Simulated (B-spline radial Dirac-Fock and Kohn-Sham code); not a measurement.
These are calculated numbers from a B-spline atomic structure program; the model is Dirac-Fock (average of configuration) total-energy differences with a finite nucleus, the Breit interaction including its frequency dependence, and self-energy and vacuum-polarisation corrections. Electron correlation is not included.

Q: An atom or ion in its tabulated ground configuration has these computed binding energies (the last is its least bound level). Which is it?

```
level  binding energy (eV)
   1s             147562.5
   2s              33061.5
2p1/2              32158.0
   3s              12269.3
3p1/2              11879.0
3p3/2              10405.8
   3d               9693.5
```

A: Fm⁷⁴⁺: Z = 100 with 26 electrons, [Ar] 3d8. The hydrogen-like estimate √(E/Ry) = 104.1 for the K level lies 4.1 above Z (screening lowers it, relativity raises it); the outermost level, at 9693.5 eV, fixes the charge.

Q: An atom or ion in its tabulated ground configuration has these computed binding energies (the last is its least bound level). Which is it?

| level | binding energy (eV) |
| --- | --- |
| K | 86236.2 |
| L2 | 15402.7 |
| L3 | 13359.7 |
| M5 | 3081.8 |
| N2 | 1383.2 |
| N4 | 1058.0 |
| N6,7 | 768.7 |

A: Tl²⁴⁺: Z = 81 with 57 electrons, [Kr] 4d10 4f11. The hydrogen-like estimate √(E/Ry) = 79.6 for the K level lies 1.4 below Z (screening lowers it, relativity raises it); the outermost level, at 768.7 eV, fixes the charge.

Q: An atom or ion in its tabulated ground configuration has these computed binding energies (the last is its least bound level). Which is it?

```
level  binding energy (eV)
2p1/2              12294.3
2p3/2              11527.6
   3s               5216.3
```

A: Tb⁵⁴⁺: Z = 65 with 11 electrons, [Ne] 3s1.

Q: Identify the element and charge state from the binding energies below (tabulated ground configuration; the least bound level is included).

| level | binding energy (eV) |
| --- | --- |
| 2p1/2 | 32940.1 |
| 3p3/2 | 7494.4 |
| 3d5/2 | 6431.4 |
| 4p1/2 | 3319.4 |
| 4p3/2 | 2778.2 |
| 5s | 1612.7 |
| 5d | 1164.8 |

A: Sg³⁵⁺: Z = 106 with 71 electrons, [Xe] 4f14 5d3.
